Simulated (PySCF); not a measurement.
A made-up structure of CHBSSe, singlet:

Se1  (-0.699, 1.860, -3.190)
C2  (-0.559, -0.252, 0.188)
B3  (0.804, 0.274, -0.078)
S4  (-0.326, 0.534, -1.411)
H5  (1.925, 0.468, 0.234)
(Å)

It is relaxed with PBE-D4/def2-SVP and then PBE0-D4/def2-TZVP (PySCF 2.14 with density fitting (its default auxiliary sets; JK sets also for MP2 and CCSD(T))). Atoms count as bonded within 1.22 times the sum of their covalent radii (H–H: 0.88 Å). The end point is not checked to be a true minimum.

**Question.** Does its bonding change? (Judge from chemistry; the calculation decides.)

**Answer.** The calculation gives: Yes. Formed: none; broken: B3–S4.

Where it ends: The first stage lowers the energy by 2.15 eV in 31 steps. It ends as CHBSSe ([BH][C][S][Se]):
```xyz
5
angstrom
Se -1.9592 0.8616 -2.8106
C 0.4350 0.7617 -0.8163
B 1.1883 0.1274 0.1111
S -0.2961 1.6884 -1.8714
H 1.8349 -0.4296 0.9134
```

Labels in which every atom is bracketed show which atoms are joined, not bond orders.

For scale, one of the runs: PBE0-D4/def2-TZVP relaxation, 153 basis functions, launched by `OMP_NUM_THREADS=2 python run.py`. Hardware: 2 CPU threads of an Arm Neoverse V1, shared host. Wall time 89 s; peak host memory 1.4 GiB.
